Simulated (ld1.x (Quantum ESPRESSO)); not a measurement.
Scattering properties, RRKJ potential for magnesium (Mg)

```
Element                 : magnesium
Generator               : ld1.x (Quantum ESPRESSO) 7.5
Type                    : norm-conserving RRKJ (Kleinman–Bylander form)
Functional              : LDA (PZ)
Relativity              : scalar-relativistic
Frozen core             : [He]
Valence charge          : 10
Reference configuration : 2s2 2p6 3s1.75 3p0.25
Partial waves           : 2s (bound): rc 1.05 bohr; 2p (bound): rc 0.90 bohr; 3d channel at 0.2 Ry: rc 1.05 bohr
Local potential         : all-electron potential smoothed inside 0.85 bohr (lloc = -1)
Core correction         : Bessel-smoothed model core inside 0.55 bohr
```

Occupied shells without a wave of their own: 3p, 3s. They enter only through the test configuration that unscreens the potential, and ld1.x also counts them in the model core charge.

The phase is arctan(r·u′/u) with u = r·R(r), unwrapped; energies in Ry, scanned from -8 to 5 Ry. A pole is an energy at which the radial function vanishes at the test radius. The pseudo phase is shifted by a multiple of π to meet the all-electron one at the reference energy, and phase errors are pseudo minus all-electron; the curves can meet again beyond the range given. Levels narrower than the energy grid can be missing from the lists of poles.

| channel | radius (bohr) | reference energy (Ry) | poles, all-electron | poles, pseudo | unbroken range about the reference energy with phases within 0.05 rad | phase error 1 Ry above the reference energy (rad) |
| --- | --- | --- | --- | --- | --- | --- |
| s | 1.14 | -5.87 | -3.97 | -3.98 | the whole range | -0.000 |
| p | 1.14 | -3.47 | -1.82 | -1.81 | the whole range | +0.001 |
| d | 1.14 | 0.20 | none | none | the whole range | +0.000 |

ld1.x takes every shell without a wave as core, so the model core holds the 3p, 3s electrons as well and exchange and correlation see them twice. This cancels in the reference configuration, but the file is broken for other ones, and its errors say nothing about a proper core correction.

Phases in the p channel:

```tsv
E (Ry)	all-electron	pseudo
-8.00	1.164	1.165
-7.76	1.150	1.151
-7.52	1.135	1.136
-7.28	1.117	1.119
-7.04	1.097	1.099
-6.80	1.073	1.075
-6.56	1.046	1.048
-6.32	1.014	1.016
-6.08	0.975	0.978
-5.84	0.927	0.930
-5.60	0.867	0.870
-5.36	0.789	0.792
-5.12	0.685	0.688
-4.88	0.543	0.546
-4.64	0.346	0.349
-4.40	0.080	0.083
-4.16	-0.244	-0.242
-3.92	-0.572	-0.571
-3.68	-0.846	-0.846
-3.44	-1.050	-1.050
-3.20	-1.198	-1.198
-2.96	-1.307	-1.306
-2.72	-1.388	-1.388
-2.48	-1.452	-1.451
-2.24	-1.503	-1.501
-2.00	-1.544	-1.542
-1.76	-1.579	-1.577
-1.52	-1.609	-1.607
-1.28	-1.636	-1.633
-1.04	-1.659	-1.656
-0.80	-1.680	-1.677
-0.56	-1.700	-1.696
-0.32	-1.718	-1.713
-0.08	-1.734	-1.730
0.16	-1.750	-1.745
0.40	-1.766	-1.760
0.64	-1.781	-1.774
0.88	-1.796	-1.788
1.12	-1.810	-1.802
1.36	-1.824	-1.816
1.60	-1.839	-1.829
1.84	-1.853	-1.843
2.08	-1.868	-1.857
2.32	-1.883	-1.871
2.56	-1.899	-1.885
2.80	-1.915	-1.899
3.04	-1.932	-1.915
3.28	-1.949	-1.931
3.52	-1.968	-1.947
3.76	-1.988	-1.964
4.00	-2.009	-1.982
4.24	-2.031	-2.002
4.48	-2.055	-2.022
4.72	-2.082	-2.044
4.96	-2.110	-2.068
```

Cost: the calculation behind this took 1.4 s of wall time on one thread (processor not recorded).
